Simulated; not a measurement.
Reactions of CH$_{5}$NTeZn, SMILES `[NH2][Zn][CH2][TeH]`.

Gas-phase electronic energies from the program, PBE0-D4/def2-TZVP geometries. CCSD(T)/CBS is the MP2 limit (def2-TZVPP, def2-QZVPP) plus CCSD(T) − MP2 in def2-TZVPP, frozen cores. This one scheme is used for every species, atoms too. For atomizations the MP2-based limit and the directly extrapolated one differ by several kJ/mol either way, and by 10 to 25 for some Ge, Se and Sn compounds, so smaller differences from it don't rank the levels. Functionals use def2-TZVPP. No spin–orbit coupling; open shells (•) take unrestricted orbitals. Spin–orbit coupling would lower the free atoms: a little for C; strongly for Te. def2 core potentials past Kr. For Ga, In, Te outer-core shells are correlated without core-valence functions, so the limit isn't a true one: a few kJ/mol of doubt a bond, and 10 to 20 or more in all where bonds break to atoms. Scalar relativity is left out up to krypton. One conformer a species, not always the lowest. Close contacts that the SMILES don't draw, and that count in the energies: Te···Al 2.86 Å in `[CH3][AlH][CH2][TeH]`.

```tsv
reaction	CCSD/CBS(def2) (eV)	PBE-D4 (eV)	r2SCAN-D4 (eV)	ωB97X-V (eV)
`[NH2][Zn][CH2][TeH]` + H₂S → `SC[TeH]` + `[NH2][ZnH]`	0.52	0.42	0.46	0.45
`[NH2][Zn][CH2][TeH]` + `NN([SiH3])[SiH3]` → `[NH2][Zn][N]([SiH3])[SiH3]` + `NC[TeH]`	-1.57	-1.41	-1.53	-1.47
`[NH2][Zn][CH2][TeH]` + `[CH3][AlH][OH]` → `[NH2][Zn][OH]` + `[CH3][AlH][CH2][TeH]`	0.73	0.64	0.69	0.76
`[NH2][Zn][CH2][TeH]` + `C[B](C)[GaH2]` → `C[B]([GaH2])[TeH]` + `C[CH2][Zn][NH2]`	-0.50	-0.58	-0.54	-0.48
`[NH2][Zn][CH2][TeH]` + `C[SiH](O)F` → `C[Si](O)(F)[TeH]` + `[CH3][Zn][NH2]`	-0.96	-1.08	-1.08	-1.01
`[NH2][Zn][CH2][TeH]` + `C=CC` → `C=C(C)[TeH]` + `[CH3][Zn][NH2]`	0.00	-0.08	-0.07	-0.02
`[NH2][Zn][CH2][TeH]` → C• + 5 H• + N• + Te• + Zn (atom)	26.43	27.34	26.79	26.95
`[NH2][Zn][CH2][TeH]` + `CC(O)=S` → `OC(=S)[TeH]` + `C[CH2][Zn][NH2]`	0.73	0.52	0.59	0.73
`[NH2][Zn][CH2][TeH]` + `C[BH][InH2]` → `[InH2][BH][TeH]` + `C[CH2][Zn][NH2]`	-0.63	-0.71	-0.68	-0.61
`[NH2][Zn][CH2][TeH]` + H₂ → `[CH3][Zn][NH2]` + H₂Te	-0.55	-0.54	-0.57	-0.61
```

(1) Give the CCSD(T)/CBS values in the same order. (An estimate is asked.)

Largest T1 diagnostic: 0.017, for Zn (atom).

Results:

(1) The calculation gave: 0.53, -1.56, 0.70, -0.53, -0.96, -0.02, 26.95, 0.69, -0.67, -0.49 eV.

Wall-clock times of runs on species here (2 to 13 atoms): PBE-D4/def2-TZVPP single point (24 runs), 0.1 to 4.6 s each on 2 to 4 threads; CCSD(T)/def2-QZVPP single point (3 runs), 0.15 to 8 s each on 2 threads; r2SCAN-D4/def2-TZVPP single point (24 runs), 0.2 to 9 s each on 2 to 4 threads; MP2/def2-QZVPP single point (15 runs), 7.5 to 29 s each on 2 to 4 threads; PBE0-D4/def2-TZVP relaxation (24 runs), 0.15 s to 2.7 min each on 2 to 4 threads; PBE0-D4/def2-TZVP vibrational analysis (21 runs), 0.15 s to 5.3 min each on 2 to 4 threads. They ran on various AMD EPYC, Arm Neoverse and Intel Xeon processors (where recorded). Some hosts were shared with other jobs. The program was a development build.
